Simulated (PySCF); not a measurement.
C$_{3}$H$_{7}$O, charge -1, singlet, geometry from GFN2-xTB (a state made from the parent by changing its charge) (in this run its highest filled SCF level lies above zero, so its values depend strongly on the basis, on diffuse functions most of all), atoms displaced at random by about 0.08 Å a coordinate; PySCF with R2SCAN/6-31G, gradient.

Input for PySCF:
```python
from pyscf import gto, scf, dft

mol = gto.Mole()
mol.atom = '''
    C    -1.041028   -0.768568   -0.083934
    C    -0.248402    0.436614   -0.279741
    C     1.374216   -0.275530   -0.238827
    O    -0.004042    1.268740    0.579618
    H    -1.085558   -1.212349    0.889833
    H    -1.018736   -1.609799   -0.696012
    H    -2.106206   -0.535678   -0.116135
    H    -0.278715    0.680866   -1.407600
    H     1.635846   -0.889676    0.860084
    H     1.374531   -1.314313   -0.965368
    H     2.234461    0.452681   -0.348664
'''
mol.basis = '6-31g'
mol.charge = -1
mol.spin = 0
mol.verbose = 3
mol.build()

mf = dft.RKS(mol)
mf.xc = 'r2scan'
mf.grids.level = 1
mf.kernel()
g = mf.nuc_grad_method()
g.grid_response = True
grad = g.kernel()
```

**Question.** Write the output that PySCF gives for this input, abridged.

**Answer.** 
```
converged SCF energy = -193.445541613216
--------------- RKS gradients ---------------
         x                y                z
0 C     0.0775941549     0.0096224594    -0.0305488023
1 C    -0.1115930359     0.0855991330     0.0726348695
2 C    -0.0110353782     0.1019916536     0.0027712074
3 O     0.0407549259    -0.1339037982    -0.1049761330
4 H    -0.0230134478    -0.0001834867    -0.0296871257
5 H    -0.0200820512     0.0268962490     0.0410021932
6 H     0.0209635169    -0.0133373438     0.0084402646
7 H     0.0085343260    -0.0066283690     0.0013503812
8 H     0.0221596737    -0.0380113482     0.0462277533
9 H    -0.0205020799    -0.0435430698    -0.0156687622
10 H     0.0162193958     0.0114979205     0.0084541541
----------------------------------------------
```
